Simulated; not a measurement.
Reactions of C2H12N2O2Si2, SMILES `CO[SiH](N)[SiH](N)OC`.

Gas-phase electronic energies from the program, PBE0-D4/def2-TZVP geometries. CCSD(T)/CBS is the MP2 limit (def2-TZVPP, def2-QZVPP) plus CCSD(T) − MP2 in def2-TZVPP, frozen cores. This one scheme is used for every species, atoms too. Open shells (•) are unrestricted, without spin–orbit coupling. Spin–orbit coupling would lower the free atoms: a little for C, O, Si. Each species was taken in one conformer, which may not be the lowest.

Q: Order these by ΔE at CCSD(T)/CBS, lowest first. (Best estimate.)
A. `CO[Si@@H](N)[Si@@H](N)OC` + CH₄ → `CO[SiH](C)N` + `CO[SiH2]N`
B. `CO[Si@@H](N)[Si@@H](N)OC` + HCl → `CO[SiH](N)Cl` + `CO[SiH2]N`
C. `CO[Si@@H](N)[Si@@H](N)OC` + H₂ → `CO[SiH2]N` + `CO[SiH2]N`
D. `CO[Si@@H](N)[Si@@H](N)OC` → `CO[SiH](N)N` + `CO[SiH]`
E. `CO[Si@@H](N)[Si@@H](N)OC` + H–F → `CO[SiH](N)F` + `CO[SiH2]N`
F. `CO[Si@@H](N)[Si@@H](N)OC` → 2 `CO[SiH]N`•
G. `CO[Si@@H](N)[Si@@H](N)OC` → 2 C• + 12 H• + 2 N• + 2 O• + 2 Si•

A: E (-184.7 kJ/mol), B (-137.7 kJ/mol), C (-43.2 kJ/mol), A (-22.7 kJ/mol), D (+149.3 kJ/mol), F (+340.3 kJ/mol), G (+7408.6 kJ/mol).

Largest T1 diagnostic: 0.015, for `CO[SiH]`.

Wall-clock times of runs on species here: PBE0-D4/def2-TZVP relaxation (12 runs), 0.15 s to 1.7 min each. They ran on 2 to 4 threads of AMD EPYC 7R13 or Arm Neoverse V1 (where recorded), plus one NVIDIA H100 GPU for 4 of the runs. Some shared hosts and GPUs; development build.
